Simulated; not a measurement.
Results of a calculation; reference values are marked as such.
All-electron atom: Rb in [Ar] 3d10 4s2 4p5 5s1 5p1 (not the ground configuration). Code: a radial shooting solver on a logarithmic mesh with Libxc functionals. Model: scalar-relativistic Kohn-Sham, LDA (Slater exchange, Perdew-Wang correlation), spin-unpolarised, spherical densities, point nucleus.

Local quantities along the radius. ELF = 1/(1 + alpha^2) is the electron localisation function; alpha = (tau - tau_W)/tau_unif compares the Pauli kinetic energy density with that of the uniform gas; 4 pi r^2 rho is in e/bohr; -r V(r) is the screened charge that the Kohn-Sham potential presents (atomic units); s = |grad rho|/(2 (3 pi^2)^(1/3) rho^(4/3)) is the reduced gradient. tau is taken from the large components.

r (bohr)    ELF    alpha  4 pi r^2 rho  -r V(r)       s
0.001888  1.000  0.02016         1.692    36.70  0.5463
0.0026    1.000  0.02087         2.973    36.58  0.5071
0.003609  0.999  0.02252         5.189    36.42  0.4831
0.004971  0.999  0.02546         8.689    36.20  0.4733
0.0069    0.999  0.03076         14.17    35.88  0.4762
0.009502  0.998  0.04010         21.66    35.46  0.4925
0.01319   0.997  0.05872         31.07    34.88  0.5258
0.01817   0.990  0.09805         40.08    34.13  0.5785
0.02522   0.962   0.1986         45.68    33.12  0.6561
0.03473   0.819   0.4709         44.83    31.87  0.7361
0.04821   0.439    1.132         39.73    30.25  0.7104
0.06639   0.308    1.498         39.20    28.31  0.4478
0.09216   0.572   0.8650         48.49    25.93  0.2889
0.1269    0.778   0.5334         55.53    23.23  0.3972
0.1762    0.636   0.7566         45.50    20.13  0.5870
0.2426    0.267    1.658         32.33    16.87  0.4769
0.3368    0.521   0.9580         36.01    13.41  0.2100
0.4638    0.775   0.5391         37.79    10.18  0.3847
0.6439    0.634   0.7591         22.08    7.434  0.7046
0.8867    0.217    1.898         9.192    5.387  0.7921
1.231     0.527   0.9480         6.466    3.832  0.4687
1.695     0.793   0.5114         4.489    2.693  0.7747
2.353     0.336    1.406         1.667    1.838   1.364
3.241     0.071    3.620        0.6247    1.284   1.091
4.499     0.443    1.122        0.4699   0.9822  0.8502
6.195     0.429    1.154        0.2678   0.7582   1.503
8.6       0.130    2.591       0.07478   0.5354   3.101
11.84     0.013    8.828      0.009247   0.3151   7.905
16.44     0.000    60.13     0.0003569   0.1299   29.03

On this mesh the ELF has minima near r = 0.066, 0.24, 0.89, 3.2 bohr, which separate the shells, and maxima near 0.0016 (1.00), 0.13 (0.78), 0.46 (0.77), 1.7 (0.79), 5.3 (0.52).

The calculation behind this took 0.16 s of wall time on one thread of Arm Neoverse N1. The host was shared with other jobs.
